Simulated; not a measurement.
Two structures of CH₄BF₂N, closed shell, reached by relaxing down either side of one saddle point (PBE0-D4/def2-TZVP). Energies are electronic, without zero-point energy. Basis: def2-TZVPP and def2-QZVPP; cores frozen in the correlated methods. Extrapolation: Hartree–Fock as exp(−7.88 √X), correlation as X^−2.97. First:

```
atom    x (Å)    y (Å)    z (Å)
  B1  -0.5643  -1.0499   0.2274
  H2   0.5106  -1.6219   0.1997
  F3  -1.4279  -1.3797  -0.7943
  F4  -1.1808  -1.0244   1.4594
  N5  -0.2058   0.5337  -0.0616
  C6   0.9475   0.9974  -0.2611
  H7  -0.9858   1.1866  -0.0790
  H8   1.1223   2.0540  -0.4470
  H9   1.7843   0.3042  -0.2434
```

Second:

```xyz
9
angstrom
B -1.0884 -0.8060 0.2717
H 1.4385 -0.5210 -0.3776
F -0.5197 -1.9991 0.1102
F -2.3779 -0.7810 0.6054
N -0.3724 0.3736 0.1008
C 1.0223 0.4787 -0.2585
H -0.8571 1.2448 0.2366
H 1.5993 0.9950 0.5142
H 1.1555 1.0148 -1.2026
```

**Question.** Which bonds change from the first to the second?

**Answer.** BHF₂ ([F][BH][F]) + CH₃N ([CH2][NH]) → CH₄BF₂N ([CH3][NH][B]([F])[F]); bonds formed: H2–C6; dative contacts that become bonds: B1–N5; bonds broken: B1–H2.

**Question.** Give the saddle point's structure and its height above each. (An estimate is asked for; the value comes from the calculation.)

**Answer.** Computed: 156.3 kJ/mol above the first and 321.0 kJ/mol above the second (CCSD(T) at an estimated basis limit (MP2 extrapolated from triple and quadruple zeta, plus CCSD(T) − MP2 in triple zeta)).
| atom | x (Å) | y (Å) | z (Å) |
| --- | --- | --- | --- |
| B1 | -0.4926 | -0.8106 | 0.1574 |
| H2 | 0.7239 | -0.9414 | 0.5463 |
| F3 | -0.7560 | -1.6652 | -0.8582 |
| F4 | -1.3103 | -0.8202 | 1.2489 |
| N5 | -0.5652 | 0.7859 | -0.4006 |
| C6 | 0.7360 | 0.6824 | -0.3142 |
| H7 | -0.9532 | 1.3604 | 0.3415 |
| H8 | 1.3530 | 1.2514 | 0.3852 |
| H9 | 1.2644 | 0.1572 | -1.1062 |

The T1 diagnostic stays at or below 0.016.

Labels in which every atom is bracketed show which atoms are joined, not bond orders.

For scale, one of the runs: CCSD(T)/def2-TZVPP, 211 basis functions (an equivalent command: `dft run in.yaml --threads 4`). The run took 77 s on 4 CPU threads (shared host), with 3.3 GiB of host memory at its peak.
